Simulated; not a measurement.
Results of a calculation; reference values are marked as such.
C4+, 2 electrons, occupied as 1s1 2p1 (not the ground configuration).

Level of theory: scalar-relativistic Kohn-Sham, PBE, spin-unpolarised, spherical densities, point nucleus (a radial shooting solver on a logarithmic mesh with Libxc functionals).

Energy parts (eV):
part                     energy
total                  -566.900
kinetic                 566.546
electron-nucleus      -1176.270
Hartree                  96.834
exchange-correlation    -54.010

Orbitals (lengths in bohr, moments of r in powers of bohr):
| orbital | occ. | eigenvalue (eV) | <r> | <1/r> |
|---|---|---|---|---|
| 1s | 1 | -409.0717 | 0.2553 | 5.920 |
| 2s | 0 | -81.0695 | 1.123 | 1.314 |
| 2p | 1 | -75.3137 | 0.9850 | 1.284 |
| 3d | 0 | -28.7545 | 2.231 | 0.5252 |

The highest occupied level is 2p at -75.314 eV. The configuration is held as typed, so some empty levels lie below it. Summed over all electrons, <r^2> = 1.262 bohr^2, which gives a Langevin (diamagnetic) susceptibility term of -0.999 x 10^-6 cm^3/mol.

Timing: the run behind this took 4.1 s of wall time on one thread (processor not recorded).
